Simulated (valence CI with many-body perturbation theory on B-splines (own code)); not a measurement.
Level structure of Db XLIII

Level of theory: configuration interaction combined with many-body perturbation theory (CI+MBPT): three valence electrons over a frozen Dirac-Fock core [Kr] 4d10 4f14, radial functions for each j: 11 s, 11 p, 10 d, 8 f, 5 g, 2 h, with the one-electron correlation potential Σ1 (screened to all orders), the two-electron term Σ2, the three-electron term Σ3, Breit, model QED; selected single and double excitations, second order for the rest, scaled by the run's own slope (own B-spline code, finite nucleus).

The last digits are not significant, and no measured levels were compared; by estimate large intervals hold to a few tenths of a per cent, small ones and those within an open d or f shell to about a per cent. The list stops below the first excitations out of the core. The start configuration was taken from a lighter ion of the sequence.

Levels 1 to 7 of 7, with energies above the lowest level, (5s^2 5p1/2) J=1/2. "Leading %" is the weight of the configuration and term that name the level; weights of strongly mixed levels are sums over their largest components and can fall short. In the jj column 3d3/2^4 stands for four electrons in 3d with j = 3/2. Lifetimes count E1, E2, E3, M1 and M2 decay at the calculated energies, and are blank where another channel may lead or the interval is too uncertain; long ones can be off by a factor of two.

```csv
No.,Configuration,Term,J,E (eV),Leading %,Lifetime,g,Leading jj
1,5s²5p,²P°,1/2,0.00,100,,0.660,5s^2 5p1/2 (100 %)
2,5s5p²,⁴P,1/2,96.53,50,19.3 ps,2.081,5s 5p1/2^2 (100 %)
3,5s²5p,²P°,3/2,176.34,100,11.5 ns,1.330,5s^2 5p3/2 (100 %)
4,5s5p²,⁴P,3/2,261.85,88,39.0 ps,1.633,5s 5p1/2 5p3/2 (100 %)
5,5s5p²,²D,5/2,268.78,63,44.0 ps,1.341,5s 5p1/2 5p3/2 (99 %)
6,5s5p²,²D,3/2,277.30,59,678 fs,1.017,5s 5p1/2 5p3/2 (98 %)
7,5s5p²,²P,1/2,277.98,69,448 fs,1.288,5s 5p1/2 5p3/2 (99 %)
```

The ionisation energy to 5s² ¹S0 of the next ion comes out as 1783.9 eV. All 7 levels together are meant to be complete up to 314.33 eV.

Cost: the calculation behind this took 84 s of wall time on one thread of Arm Neoverse V2. The host was shared with other jobs.
